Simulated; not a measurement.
The aim was a calculation of C2HO (SMILES [CH]=C=O), doublet, at a GFN2-xTB geometry with MP2/def2-SVP.

Here is a job for the program.
Input:
```yaml
crystal:
  periodic: [false, false, false]
  atoms:
    - {symbol: C, position_ang: [0.02096193, -0.29118014, -1.19660672]}
    - {symbol: C, position_ang: [0.00440730, 0.00402097, 0.01711055]}
    - {symbol: H, position_ang: [0.10767277, -0.53985429, -2.20994473]}
    - {symbol: O, position_ang: [-0.03248602, 0.28285117, 1.16086522]}
basis:
  gaussian:
    orbitals: def2-SVP
magnetization: {spin_polarized: true, initial_magnetization: 1}
correlation: {method: mp2}
accuracy: tight
```

What the program printed (banner, timings and long lists left out):

```
Error: YAML parse error: error: line 13 column 1: unknown variant `tight`, expected one of low, medium, high
  --> <input>:13:1
   |
11 | magnetization: {spin_polarized: true, initial_magnetization: 1}
12 | correlation: {method: mp2}
13 | accuracy: tight
   | ^ unknown variant `tight`, expected one of low, medium, high
```

### Question
Find the mistake and give the fix.

### Answer
accuracy has a value that isn't offered. The program stops before any SCF cycle: `Error: YAML parse error: error: line 13 column 1: unknown variant 'tight', expected one of low, medium, high`. Mend: low, medium or high.
```diff
 correlation: {method: mp2}
-accuracy: tight
```
The mended run converges to -151.36192 Eh.
